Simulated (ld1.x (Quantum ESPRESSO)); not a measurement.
LDA (PZ) TM dataset for radium, scalar-relativistic all-electron reference.

ld1.x (Quantum ESPRESSO) 7.5 input, shortened:

```
&input
   title='Ra', zed=88., rel=1, dft='PZ', iswitch=3,
   config='[Rn] 6d0 7s2 7p0'
 /
 &inputp
   pseudotype=2, tm=.true., lloc=-1, rcloc=3.55,
   nlcc=.false.
 /
3
7S  1  0   2.00   0.00  3.25  3.25  0.0
7P  2  1   0.00   0.00  4.05  4.05  0.0
6D  3  2   0.00   0.00  4.20  4.20  0.0
 &test
   configts(1)='6d0 7s2 7p0'
 /
```

All-electron outer shells of the reference configuration (LDA (PZ), scalar-relativistic, ld1.x):

```
shell  level (eV)  outermost node (bohr)  outermost maximum (bohr)
   6s      -35.18                   0.86                      1.51
   6p      -16.70                   0.98                      1.84
   7s       -3.42                   1.99                      4.00
   6d       -1.44                   1.22                      3.03
   7p       -1.06                   2.56                      5.74
```

Results:

```
Cutoffs needed           : 6 Ry and 12 Ry (the cutoffs (Ry, on a coarse ladder) from which the occupation-weighted sum of valence levels, in a spherical-Bessel basis at the reference potential, stays within 10 and 1 mRy of its value at 400 Ry)
Ghost test               : ghost state, extra bound levels that the all-electron valence spectrum of the same l lacks: s at -7.6 eV; a true bound ghost makes a file unfit for plane-wave use (spherical-Bessel basis up to 400 Ry, 20 bohr box)
Largest excitation error : +943 meV (all-electron minus pseudo) for 6d0 7s0 7p1, out of 7 test configurations
```

Generation and tests took about 2.4 s on one core of a shared server CPU.
